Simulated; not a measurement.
The numbers below are computed, except where a source is named.
Ionisation ladder of francium, from Fr LXVII to Fr LXXXVII. Each ion is in the ground configuration listed by NIST, and IE = E(next ion) - E(this ion), with E = 0 for the bare nucleus. Code: a radial shooting solver on a logarithmic mesh with Libxc functionals. Model: non-relativistic Kohn-Sham, LDA (Slater exchange, Perdew-Wang correlation), spin-unpolarised, spherical densities, point nucleus; relativity is left out, which matters for an element this heavy.

\begin{tabular}{lrrrrrrrr}
species & configuration & E (hartree) & IE, Delta-SCF (eV) & -e(HOMO) (eV) & HOMO & IE, NIST (eV) & kind & error (eV) \\ \hline
Fr LXVII & [Ar] 3d3 & -17832.3646 & 7527.4 & 7444.1 & 3d & 7670 & theory & -142.6 \\
Fr LXVIII & [Ar] 3d2 & -17555.7374 & 7694.9 & 7610.9 & 3d & 7850 & theory & -155.1 \\
Fr LXIX & [Ar] 3d1 & -17272.9568 & 7863.5 & 7779.0 & 3d & 8020 & theory & -156.5 \\
Fr LXX & [Ar] & -16983.9803 & 8311.4 & 8238.8 & 3p & 8500 & theory & -188.6 \\
Fr LXXI & [Ne] 3s2 3p5 & -16678.5415 & 8456.9 & 8384.1 & 3p & 8640 & theory & -183.1 \\
Fr LXXII & [Ne] 3s2 3p4 & -16367.7557 & 8602.8 & 8529.8 & 3p & 8800 & theory & -197.2 \\
Fr LXXIII & [Ne] 3s2 3p3 & -16051.6093 & 8748.9 & 8675.8 & 3p & 8950 & theory & -201.1 \\
Fr LXXIV & [Ne] 3s2 3p2 & -15730.0938 & 8895.0 & 8822.0 & 3p & 9890 & theory & -995.0 \\
Fr LXXV & [Ne] 3s2 3p1 & -15403.2094 & 9040.7 & 8967.9 & 3p & 10070 & theory & -1029.3 \\
Fr LXXVI & [Ne] 3s2 & -15070.9707 & 9335.4 & 9268.6 & 3s & 10420 & theory & -1084.6 \\
Fr LXXVII & [Ne] 3s1 & -14727.9022 & 9463.9 & 9401.4 & 3s & 10590 & theory & -1126.1 \\
Fr LXXVIII & [Ne] & -14380.1090 & 21987 & 21793 & 2p & 22330 & theory & -342.6 \\
Fr LXXIX & [He] 2s2 2p5 & -13572.0879 & 22376 & 22182 & 2p & 22730 & theory & -353.9 \\
Fr LXXX & [He] 2s2 2p4 & -12749.7802 & 22766 & 22571 & 2p & 23170 & theory & -404.0 \\
Fr LXXXI & [He] 2s2 2p3 & -11913.1435 & 23157 & 22961 & 2p & 23570 & theory & -413.4 \\
Fr LXXXII & [He] 2s2 2p2 & -11062.1559 & 23547 & 23352 & 2p & 27060 & theory & -3513.3 \\
Fr LXXXIII & [He] 2s2 2p1 & -10196.8294 & 23935 & 23741 & 2p & 27590 & theory & -3655.1 \\
Fr LXXXIV & [He] 2s2 & -9317.2391 & 24476 & 24318 & 2s & 28260 & theory & -3784.3 \\
Fr LXXXV & [He] 2s1 & -8417.7745 & 24773 & 24631 & 2s & 28683.4 & theory & -3910.0 \\
Fr LXXXVI & [He] & -7507.3682 & 101536 & 100881 & 1s & 113821.9 & theory & -12285.8 \\
Fr LXXXVII & 1s1 & -3775.9856 & 102750 & 102179 & 1s & 115858 & theory & -13107.7 \\
\end{tabular}

Reference values: NIST Atomic Spectra Database (exp. = measured, semi-emp. = semi-empirical, theory = theoretical value adopted there). Errors are taken from the NIST values before rounding. The ionisation energy per charge of the ion left behind rises most, in proportion, at Fr LXXXVI ([He]), from 291.45 to 1180.7 eV. Relativity is left out here, which matters for elements this heavy. Spin polarisation and multiplet splitting are left out, so open shells lie too high by an amount that depends on their filling.

Beside tabulated values, note that spin-unpolarised runs miss the spin-polarisation part of the exchange energy of open shells.

Timing: 21 timed runs behind this needed 0.02 to 0.08 s of wall time each (median 0.05 s), on one thread (processor not recorded).
